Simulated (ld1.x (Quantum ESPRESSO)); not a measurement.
## Fr (Z = 87): PAW pseudisation with revPBE, fully relativistic reference atom.

francium, PAW, made with ld1.x (Quantum ESPRESSO) 7.5 (revPBE, fully relativistic). Core [Rn], reference 7s1 7p0. Waves: 7s (bound): rcut 2.85, rcutus 3.55 bohr; 7s channel at 3.5 Ry: rcut 2.85, rcutus 3.55 bohr; 7p (bound, empty): rcut 3.25, rcutus 4.30 bohr; 7p channel at 0.55 Ry: rcut 3.25, rcutus 4.30 bohr; 6d channel at 0.4 Ry: rcut 3.30, rcutus 4.25 bohr; 5f channel at -0.2 Ry: rcut 3.10, rcutus 4.25 bohr. Local part: all-electron potential smoothed inside 4.20 bohr (lloc = -1). Core correction: Bessel-smoothed model core, default radius (core density twice the valence density). Augmentation charge: BESSEL, radius 3.05 bohr.

Open shells are filled in proportion to 2j + 1 (rel_dist='average').

Question: Is a potential produced?

Answer: No. ld1.x (Quantum ESPRESSO) 7.5 stopped with "compute_chi: n is too large": near the origin the numerical χ = (ε − T − V_loc)φ did not join its small-r series within 0.05 bohr.

The calculation behind this lasted 0.2 s of wall time on one thread (processor not recorded).
